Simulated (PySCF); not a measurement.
## Finite-field polarisability of Cl⁻ (chlorine, charge -1)

[Ar], closed-shell 1S. All numbers are calculated (PySCF 2.14, the non-relativistic Hamiltonian (point nucleus), in aug-cc-pV(Q+d)Z with one added diffuse shell each of s, p, d, f, g type (8s7p6d4f3g, 114 functions)). Frozen: [Ne]. Energy changes in a uniform field (μhartree):

```
axis  F (au)        HF       MP2      CCSD   CCSD(T)
   x  0.0025   -98.632  -114.838  -108.710  -113.871
   x   0.005  -395.400  -460.911  -436.116  -457.056
```

Question: Derive α along x at CCSD(T) from the two fields.

Answer: With ΔE = −αF²/2 − γF⁴/24, α = −(16 ΔE(F) − ΔE(2F))/(6F²) = 36.40 bohr³.

Question: And the mean polarisability at each level?

Answer: HF 31.54, MP2 36.71, CCSD 34.75, CCSD(T) 36.40 bohr³.
